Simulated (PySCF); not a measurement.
Stepwise substitution at one centre (Ga OH-SH). Isolated molecules, 0 K electronic values unless said otherwise. One relaxed conformer stands for each flexible species; it need not be the lowest. Strings in code marks are SMILES.

The S1–T1 gap (TDA) from two functionals at the same geometries (B3LYP-D3(BJ)/def2-TZVP), both in PySCF: PBE-D3(BJ)/def2-TZVP and B3LYP-D3(BJ)/def2-TZVP. B3LYP has the VWN-RPA correlation part, as in Gaussian. Excitations are Tamm–Dancoff values on a coarser integration grid. The basis has no diffuse functions, so Rydberg states are missing or too high.

```tsv
species	PBE-D3(BJ)/def2-TZVP (eV)	B3LYP-D3(BJ)/def2-TZVP (eV)
0 of 3 OH replaced by SH (`[OH][Ga]([OH])[OH]`)	0.29	0.36
1 of 3 OH replaced by SH	0.31	0.36
2 of 3 OH replaced by SH (`[OH][Ga]([SH])[SH]`)	0.29	0.32
3 of 3 OH replaced by SH	0.24	0.28
```

Over these rows, drawn at random from the members with no instability flagged (it was tested for open shells, ions and some series alone), PBE minus B3LYP-D3(BJ): mean -0.05 eV, from -0.07 eV to -0.03 eV.
